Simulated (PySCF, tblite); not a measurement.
Isomers of C5H11O2P, one GFN2-xTB conformer each. Single-point energies are computed at PBE0/pcSseg-1 (PySCF, gas phase, no added dispersion term), electronic only.

```tsv
SMILES	GFN2-xTB relative energy (kcal/mol)
C=C[P@@](=O)(CC)CO	30.0
CCC[P@H](=O)C(C)=O	13.4
CCP(C)C(=O)OC	34.1
C=C[P@@](=O)(O)C(C)C	0.0
CO[C@@H]1CC[P@@H](=O)C1	2.4
OCP1CCOCC1	44.9
```

Conformers: `[CH2:1]=[CH:2][P@@:3](=[O:4])([CH2:5][CH3:6])[CH2:7][OH:8]` with C1–C2–P3–O4 -1°, C2–P3–C5–C6 -74°, C2–P3–C7–O8 175°, P3–C7–O8–H -47°; `[CH3:1][CH2:2][CH2:3][P@H:4](=[O:5])[C:6]([CH3:7])=[O:8]` with C1–C2–C3–P4 -62°, C2–C3–P4–O5 -47°, C3–P4–C6–C7 101°; `[CH3:1][CH2:2][P:3]([CH3:4])[C:5](=[O:6])[O:7][CH3:8]` with C1–C2–P3–C4 -75°, C2–P3–C5–O6 129°, P3–C5–O7–C8 -176°; `[CH2:1]=[CH:2][P@@:3](=[O:4])([OH:5])[CH:6]([CH3:7])[CH3:8]` with C1–C2–P3–O4 6°, C2–P3–O5–H -115°, C2–P3–C6–C7 64°; `[CH3:1][O:2][C@@H:3]1[CH2:4][CH2:5][P@@H:6](=[O:7])[CH2:8]1` with C1–O2–C3–C4 -76°, O2–C3–C4–C5 -61°, C3–C4–C5–P6 -30°, C4–C5–P6–O7 -123°, C5–P6–C8–C3 27°; `[OH:1][CH2:2][P:3]1[CH2:4][CH2:5][O:6][CH2:7][CH2:8]1` with H–O1–C2–P3 61°, O1–C2–P3–C4 166°, C2–P3–C4–C5 -155°, P3–C4–C5–O6 65°, C4–C5–O6–C7 -66°, C5–O6–C7–C8 66°.

Task: What does PBE0/pcSseg-1 give for the same structures?

Result: 
| SMILES | PBE0/pcSseg-1 E (Eh) | PBE0/pcSseg-1 (kcal/mol) | GFN2-xTB (kcal/mol) | point group |
| --- | --- | --- | --- | --- |
| C=C[P@@](=O)(O)C(C)C | -688.40535 | 0.0 | 0.0 | C1 |
| CCP(C)C(=O)OC | -688.38364 | 13.6 | 34.1 | C1 |
| CCC[P@H](=O)C(C)=O | -688.37772 | 17.3 | 13.4 | C1 |
| CO[C@@H]1CC[P@@H](=O)C1 | -688.37688 | 17.9 | 2.4 | C1 |
| C=C[P@@](=O)(CC)CO | -688.36502 | 25.3 | 30.0 | C1 |
| OCP1CCOCC1 | -688.35026 | 34.6 | 44.9 | C1 |

Both levels put the same isomer lowest; measured from each level's own lowest isomer, the values differ by up to 20.5 kcal/mol (CCP(C)C(=O)OC: 34.1 against 13.6). As drawn, the lowest has a P=O bond and a C=C bond outside aromatic rings, which the highest lacks. Neighbours under 2.5 kcal/mol apart (CCC[P@H](=O)C(C)=O and CO[C@@H]1CC[P@@H](=O)C1) can change places with a better method, another conformer or zero-point energy.

Task: Which frontier levels, dipoles and rotational constants go with these structures?

Result: 
| SMILES | HOMO (eV, PBE0/pcSseg-1) | LUMO (eV) | dipole (D) | A, B, C (MHz) |
| --- | --- | --- | --- | --- |
| C=C[P@@](=O)(O)C(C)C | -7.81 | -0.66 | 2.31 | 2360, 1451, 1166 |
| CCP(C)C(=O)OC | -6.83 | -0.08 | 2.11 | 2719, 1126, 874.0 |
| CCC[P@H](=O)C(C)=O | -7.11 | -1.43 | 2.19 | 3233, 985.5, 897.2 |
| CO[C@@H]1CC[P@@H](=O)C1 | -7.32 | 0.84 | 5.40 | 3537, 1170, 1097 |
| C=C[P@@](=O)(CC)CO | -7.37 | -0.80 | 3.48 | 1971, 1472, 1081 |
| OCP1CCOCC1 | -6.82 | 0.56 | 1.32 | 3498, 1114, 939.3 |

Task: What happens when harmonic zero-point energies from GFN2-xTB frequencies are added?

Result: 
```csv
SMILES,ZPE (kcal/mol),electronic (kcal/mol),with ZPE (kcal/mol)
C=C[P@@](=O)(O)C(C)C,95.6,0.0,0.0
CCP(C)C(=O)OC,95.7,13.6,13.7
CCC[P@H](=O)C(C)=O,95.3,17.3,17.1
CO[C@@H]1CC[P@@H](=O)C1,97.2,17.9,19.4
C=C[P@@](=O)(CC)CO,95.3,25.3,25.0
OCP1CCOCC1,97.7,34.6,36.6
```

The zero-point energies span 2.4 kcal/mol. The order is unchanged.

Wall times with 19 atoms in the input, where recorded: PBE0/pcSseg-1 NMR shielding in PySCF (6 runs), 31 s to 1.7 min each. They ran on one thread of various Arm Neoverse processors (where recorded). Some hosts were shared with other jobs.
